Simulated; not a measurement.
```xyz
10

N    -1.2613    1.3096    0.7040
Si    0.1157    0.5921    0.0050
C     0.0349   -1.3308   -0.1470
O    -0.8830   -2.0088    0.2048
Se    1.6244   -2.1789   -0.9551
H    -1.4374    1.2080    1.6907
H    -2.1253    1.3531    0.1879
H     1.3099    0.8693    0.8397
H     0.2965    1.0868   -1.3815
H     2.3257   -0.9005   -1.1486
```

Total charge 0; spin multiplicity 1.

(1) List the r2SCAN/def2-TZVPP orbital energies in eV. (Best estimate.)

## Answers

(1) Computed: Occupied: -12334.34, -1791.65, -1575.00, -1412.24, -1412.21, -1412.17, -516.23, -385.34, -275.93, -211.12, -154.58, -154.48, -154.32, -142.06, -96.93, -96.92, -96.91, -54.95, -54.93, -54.80, -54.72, -54.70, -28.19, -22.75, -18.94, -15.23, -13.32, -13.07, -11.60, -11.16, -10.70, -10.12, -9.30, -9.05, -7.30, -6.38, -5.82. Lowest empty: -2.18, -0.84, -0.37, 0.59, 1.05, 1.82, 1.88, 2.56.
